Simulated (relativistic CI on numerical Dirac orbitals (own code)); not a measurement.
## Es4+ (5f9) in a crystal field

Calculated by Dirac-Coulomb-Breit CI, separate exchange-only KLI orbitals for each configuration, model QED (radiative potential, 1s self-energy scaled to tabulated hydrogen-like ionisation energies), valence Slater integrals scaled by 0.75, one configuration in a parametric crystal field (own radial code).

Field parameters in Wybourne normalisation; cubic f-shell fields have B⁴₄ = √(5/14) B⁴₀ and B⁶₄ = −√(7/2) B⁶₀. The field is a parameter set, without covalency.

S and J are read from ⟨S²⟩ = S(S + 1) and ⟨J²⟩ = J(J + 1) of each level; they are not fictitious spins.

Oh, B40 = -1660, B60 = -1950 cm⁻¹, the lowest 16 levels:

| E (cm⁻¹) | Degeneracy | Irrep | S | J |
| --- | --- | --- | --- | --- |
| 0.0 | 4 | Γ8 | 2.13 | 7.49 |
| 57.6 | 4 | Γ8 | 2.14 | 7.49 |
| 350 | 2 | Γ7 | 2.09 | 7.49 |
| 402 | 4 | Γ8 | 2.12 | 7.49 |
| 415 | 2 | Γ6 | 2.12 | 7.48 |
| 6821 | 2 | Γ6 | 1.72 | 4.54 |
| 6950 | 4 | Γ8 | 1.72 | 4.56 |
| 7287 | 2 | Γ7 | 2.01 | 5.52 |
| 7648 | 4 | Γ8 | 1.73 | 4.57 |
| 7701 | 4 | Γ8 | 2.01 | 5.54 |
| 8037 | 2 | Γ6 | 2.00 | 5.52 |
| 8233 | 4 | Γ8 | 1.99 | 5.51 |
| 9743 | 2 | Γ7 | 2.30 | 6.48 |
| 9969 | 4 | Γ8 | 2.28 | 6.41 |
| 10058 | 2 | Γ6 | 2.30 | 6.48 |
| 10244 | 4 | Γ8 | 2.28 | 6.41 |

D3h, B20 = 1180, B40 = -10, B60 = -2930, B66 = 1450 cm⁻¹, the lowest 10 levels:

| E (cm⁻¹) | Degeneracy | S | J |
| --- | --- | --- | --- |
| 0.0 | 2 | 2.14 | 7.50 |
| 279 | 2 | 2.11 | 7.49 |
| 312 | 2 | 2.12 | 7.49 |
| 336 | 2 | 2.14 | 7.49 |
| 376 | 2 | 2.15 | 7.50 |
| 527 | 2 | 2.13 | 7.50 |
| 605 | 2 | 2.12 | 7.50 |
| 653 | 2 | 2.11 | 7.49 |
| 7055 | 2 | 1.73 | 4.58 |
| 7147 | 2 | 1.71 | 4.52 |

Principal g values of the ground doublet: 0.00, 0.00, 19.05.

The next free-ion level lies 7025 cm⁻¹ above the lowest; the field splits the ground level into components whose J stays near 15/2 as long as their spread is small against that gap.

Levels of this model without a field, named by their leading LS term (the scale mimics covalency, so terms lie below those of the real free ion): 6H°_15/2 0, 4F°_9/2 7025, 6F°_11/2 7662, 6H°_13/2 9784, 4D°_3/2 12716, 6F°_11/2 13870, 6H°_9/2 15245, 6F°_7/2 15640 cm⁻¹.
